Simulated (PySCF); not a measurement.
A species of formula C5H14SSi has this rotational fingerprint, computed with PySCF 2.14.0, PBE0-D3(BJ)/def2-SVP geometry optimisation, gas phase:

| Property | Result |
| --- | --- |
| Rotational constants | A = 3181, B = 816.9, C = 794.0 MHz |
| Dipole components | \|μa\| = 1.33 D, \|μb\| = 1.05 D, \|μc\| = 0.12 D |
| Inertial defect | -141.09 u·Å² |
| κ | -0.98 |

Problem. Which candidate fits, each taken in the one conformer that was computed?
A. `[CH3:1][CH2:2][C@H:3]([CH3:4])[S:5][SiH2:6][CH3:7]` with C1–C2–C3–C4 -172°, C2–C3–S5–Si6 -144°, C3–S5–Si6–C7 -179°
B. `[CH3:1][C:2]([CH3:3])([CH3:4])[CH2:5][S:6][SiH3:7]` with C2–C5–S6–Si7 -177°
C. `[CH3:1][CH2:2][C@@H:3]([CH3:4])[CH2:5][S:6][SiH3:7]` with C1–C2–C3–C4 -63°, C2–C3–C5–S6 173°, C3–C5–S6–Si7 -67°

Solution. C. It is CC[C@@H](C)CS[SiH3], a near-prolate asymmetric top, point group C1. The candidates at the same level (rigid rotor, commonest isotopes):

```csv
SMILES,A (MHz),B (MHz),C (MHz),μa (D),μb (D),μc (D),Δ (u·Å²),point group,rotor
CC[C@@H](C)CS[SiH3],3181,816.9,794.0,1.33,1.05,0.12,-141.09,C1,near-prolate asymmetric top
CC(C)(C)CS[SiH3],3486,842.1,808.4,0.81,1.21,0.03,-119.93,near Cs,near-prolate asymmetric top
CC[C@H](C)S[SiH2]C,2884,916.5,795.8,0.03,0.31,0.82,-91.61,C1,asymmetric top
```

`CC[C@H](C)S[SiH2]C` has B 12 % too high; `CC(C)(C)CS[SiH3]` has A 10 % too high. No structure here is proved a minimum.

Cost: 3 timed runs behind this (PBE0-D3(BJ)/def2-SVP geometry optimisation; inputs of 21 atoms) needed 1.8 to 6 min of wall time each, on one thread of Arm Neoverse N1 or Intel Xeon at 2.5 GHz. The hosts were shared with other jobs.
